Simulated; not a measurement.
Correlation energies of `C[S+](C)[Cu-][N]([SiH3])[SiH3]` by basis set

```json
{"atom": "C1", "x (Å)": "-1.822", "y (Å)": "-2.435", "z (Å)": "-0.028"}
{"atom": "S2", "x (Å)": "-2.071", "y (Å)": "-0.730", "z (Å)": "0.494"}
{"atom": "C3", "x (Å)": "-2.877", "y (Å)": "-0.057", "z (Å)": "-0.968"}
{"atom": "Cu4", "x (Å)": "-0.096", "y (Å)": "0.156", "z (Å)": "0.540"}
{"atom": "N5", "x (Å)": "1.610", "y (Å)": "0.854", "z (Å)": "0.526"}
{"atom": "Si6", "x (Å)": "2.121", "y (Å)": "1.812", "z (Å)": "1.838"}
{"atom": "Si7", "x (Å)": "2.467", "y (Å)": "0.600", "z (Å)": "-0.921"}
{"atom": "H8", "x (Å)": "-2.792", "y (Å)": "-2.909", "z (Å)": "-0.182"}
{"atom": "H9", "x (Å)": "-1.295", "y (Å)": "-2.944", "z (Å)": "0.779"}
{"atom": "H10", "x (Å)": "-1.224", "y (Å)": "-2.482", "z (Å)": "-0.937"}
{"atom": "H11", "x (Å)": "-3.038", "y (Å)": "1.004", "z (Å)": "-0.785"}
{"atom": "H12", "x (Å)": "-3.839", "y (Å)": "-0.551", "z (Å)": "-1.107"}
{"atom": "H13", "x (Å)": "-2.252", "y (Å)": "-0.182", "z (Å)": "-1.851"}
{"atom": "H14", "x (Å)": "1.767", "y (Å)": "3.262", "z (Å)": "1.711"}
{"atom": "H15", "x (Å)": "1.497", "y (Å)": "1.353", "z (Å)": "3.116"}
{"atom": "H16", "x (Å)": "3.605", "y (Å)": "1.757", "z (Å)": "2.012"}
{"atom": "H17", "x (Å)": "3.925", "y (Å)": "0.365", "z (Å)": "-0.687"}
{"atom": "H18", "x (Å)": "2.379", "y (Å)": "1.727", "z (Å)": "-1.904"}
{"atom": "H19", "x (Å)": "1.934", "y (Å)": "-0.599", "z (Å)": "-1.644"}
```

Total charge 0; spin multiplicity 1. For Cu the d shell is correlated and the shells below it are frozen. Scalar relativity is left out up to krypton. All single points use the PBE0-D4/def2-TZVP geometry. It is one conformer, not always the lowest. Frozen core, restricted reference.

```json
{"basis": "def2-SVP", "HF (Eh)": "?", "MP2 corr.": "?", "CCSD corr.": "-1.18561", "(T)": "-0.04216", "CCSD(T) total": "?"}
{"basis": "def2-TZVPP", "HF (Eh)": "-2751.65000", "MP2 corr.": "-1.55314", "CCSD corr.": "?", "(T)": "-0.06848", "CCSD(T) total": "?"}
{"basis": "def2-QZVPP", "HF (Eh)": "?", "MP2 corr.": "-1.65771", "CCSD corr.": "–", "(T)": "–", "CCSD(T) total": "–"}
```

Problem. Fill in the withheld values. (Estimate.)

Solution. The program gave: def2-SVP HF (Eh): -2750.91454; def2-SVP MP2 corr.: -1.13863; def2-SVP CCSD(T) total: -2752.14231; def2-TZVPP CCSD corr.: -1.55427; def2-TZVPP CCSD(T) total: -2753.27275; def2-QZVPP HF (Eh): -2751.72715.

Wall times of runs on this molecule (19 atoms): PBE0-D4/def2-TZVPP single point, 8.5 s on one NVIDIA H100 GPU, with 2 threads; PBE0-D4/def2-QZVPP single point, 9.5 s on one NVIDIA H100 GPU, with 2 threads; PBE0-D4/def2-SVP single point, 12 s on 2 threads; PBE0-D4/def2-TZVP relaxation, 2.7 min on one NVIDIA H100 GPU, with 2 threads. The processor wasn't recorded. Some GPUs were shared, and the program was a development build.
